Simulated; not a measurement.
All-electron atom: Np V in [Rn] 5f3.

Method: scalar-relativistic Kohn-Sham, PBE, spin-unpolarised, spherical densities, finite nucleus; Fermi nuclear charge, rms radius 5.7436 fm; computed with a radial shooting solver on a logarithmic mesh with Libxc functionals.

Energy parts (eV):
| part | energy |
|---|---|
| total | -782209.46 |
| kinetic | 922823.74 |
| electron-nucleus | -1979099.51 |
| Hartree | 287118.79 |
| exchange-correlation | -13052.49 |

Orbitals (lengths in bohr, moments of r in powers of bohr; <r^-3> diverges for s and p1/2):
\begin{tabular}{lrrr}
orbital & occ. & eigenvalue (eV) & <r^-3> \\ \hline
1s & 2 & -119064.0 & - \\
2s & 2 & -22390.30 & - \\
2p & 6 & -18552.36 & 49730 \\
3s & 2 & -5704.527 & - \\
3p & 6 & -4641.306 & 12110 \\
3d & 10 & -3730.807 & 1333 \\
4s & 2 & -1493.472 & - \\
4p & 6 & -1146.069 & 3203 \\
4d & 10 & -800.6246 & 322.1 \\
4f & 14 & -436.4589 & 72.30 \\
5s & 2 & -364.7638 & - \\
5p & 6 & -256.5895 & 768.9 \\
5d & 10 & -143.5783 & 63.59 \\
6s & 2 & -86.8517 & - \\
6p & 6 & -59.5415 & 137.8 \\
5f & 3 & -41.4957 & 7.050 \\
\end{tabular}

The highest occupied level is 5f at -41.496 eV. Summed over all electrons, <r^2> = 47.19 bohr^2, which gives a Langevin (diamagnetic) susceptibility term of -37.4 x 10^-6 cm^3/mol.

The calculation behind this needed 0.22 s of wall time on one thread (processor not recorded).
